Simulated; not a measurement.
Trial structure: Hf(OH)4 (intended: bonds 4 Hf–O, 4 H–O), every atom displaced at random, sigma 0.10 A.

```xyz
9

Hf     0.2236    -0.2996     0.2012
O      1.6096    -0.4916    -1.2218
H      1.8694     0.2496    -1.1228
O      0.2627    -0.1284     1.8873
H      0.2788     0.9926     2.0641
O     -0.4936     1.3831    -0.5849
H     -1.0336     1.5923    -1.5635
O     -1.2407    -1.5132    -0.2988
H     -1.4760    -1.7848     0.6392
```
Charge 0, spin multiplicity 3.

Level of theory: PBE0/def2-TZVP with def2 ECPs, unrestricted as run.

After 30 energy evaluations the energy has fallen by 131.6 kcal/mol and all four OH groups are still bound to Hf. Three Hf–H contacts, short enough at the start to pass the distance test though not real bonds, lengthen: Hf1–H3 (2.18 → 2.78 Å), Hf1–H5 (2.27 → 2.86 Å), Hf1–H9 (2.30 → 2.86 Å). The end point (C2): minimum.

Final geometry:
```xyz
9

Hf    -0.1294    -0.1696     0.3014
O      0.7423    -0.2783    -1.6551
H      1.6499    -0.0048    -1.8260
O     -0.0225     0.5472     2.0831
H      0.2477     0.8923     2.9266
O      0.3070     1.6287    -0.7836
H     -0.1905     1.8863    -1.5671
O     -1.0101    -1.8794     0.3122
H     -1.5941    -2.6222     0.2085
```

At the end point <S²> = 2.01. Spin–orbit coupling is left out, which matters for heavy atoms. The multiplicity was held at 3, so this is a minimum of an excited state: Hf(OH)4, with d⁰ Hf(IV), has a closed-shell singlet ground state, which was not computed here. Bonds are judged by distance (1.2 times the sum of covalent radii, 1.32 for bridging hydrogen, 1.5 where pieces are held stiffly; atoms across a flat four-ring of two O, N, S or halogen bridges, and doubly bridged s-block atoms, are not joined).
